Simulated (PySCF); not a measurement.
Precursor series metal swap MX4 CH3. All species are isolated molecules in the gas phase. One relaxed conformer stands for each flexible species; it need not be the lowest.

The LUMO from two functionals at the same geometries (TPSS-D3(BJ)/def2-SVP), both in PySCF: PBE-D3(BJ)/def2-TZVP and TPSSh-D3(BJ)/def2-TZVP. 

```tsv
species	TPSSh-D3(BJ)/def2-TZVP (eV)
M = Zr ([Zr(CH3)4])	-1.29
M = Nb, oxo ([Nb(=O)(CH3)3])	-2.12
M = Mo, dioxo	-3.29
M = W, dioxo	-2.92
```

Task: What does PBE-D3(BJ)/def2-TZVP give for each?

Result: 
- M = Zr ([Zr(CH3)4]): -1.83
- M = Nb, oxo ([Nb(=O)(CH3)3]): -2.57
- M = Mo, dioxo: -3.66
- M = W, dioxo: -3.30
Over these rows, drawn at random from the members with no instability flagged (it was tested for open shells, ions and some series alone), PBE minus TPSSh-D3(BJ): mean -0.43 eV, from -0.54 eV to -0.37 eV.
